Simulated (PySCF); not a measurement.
Relaxed torsion scan: SMILES Cc1cc(CC)ccc1. Scanned: dihedral C1–C2–C3–C4; all other coordinates were relaxed at GFN2-xTB. Points at φ and −φ are mirror images. Heavy atoms are numbered in the order of the SMILES CCc1cccc(C)c1, hydrogens after them in the order of the atoms that carry them; the mirror image has the same energies with the sign of each dihedral reversed.

- RHF/6-31G* = restricted Hartree-Fock/6-31G*, spherical d, density fitting // GFN2-xTB (PySCF)
- RKS-B3LYP/6-31G* = restricted B3LYP/6-31G*, spherical d, density fitting // GFN2-xTB run with PySCF
- RKS-BP86/6-31G* = restricted BP86/6-31G*, spherical d, density fitting // GFN2-xTB (PySCF)

Energies in kJ/mol, each method relative to its own lowest point.

```
φ / °  RHF/6-31G*  RKS-B3LYP/6-31G*  RKS-BP86/6-31G*
-----  ----------  ----------------  ---------------
-165          6.0               4.6              3.9
-150          5.6               4.3              3.9
-135          4.0               3.0              2.8
-120          1.8               1.3              1.3
-105          0.4               0.3              0.2
-90           0.0               0.0              0.0
-75           0.5               0.3              0.3
-60           2.1               1.4              1.2
-45           4.1               3.1              2.8
-30           5.3               4.1              3.7
-15           5.4               4.2              3.7
0             5.4               4.1              3.5
15            5.4               4.2              3.7
30            5.3               4.1              3.7
45            4.1               3.1              2.8
60            2.1               1.4              1.2
75            0.5               0.3              0.3
90            0.0               0.0              0.0
105           0.4               0.3              0.2
120           1.8               1.3              1.3
135           4.0               3.0              2.8
150           5.6               4.3              3.9
165           6.0               4.6              3.9
180           6.0               4.5                —
```

A dash means that the run gave no value there, or that the column was ended at a point which the program doubted or which failed a test of continuity chosen for this set; such a test can also cut sound points.
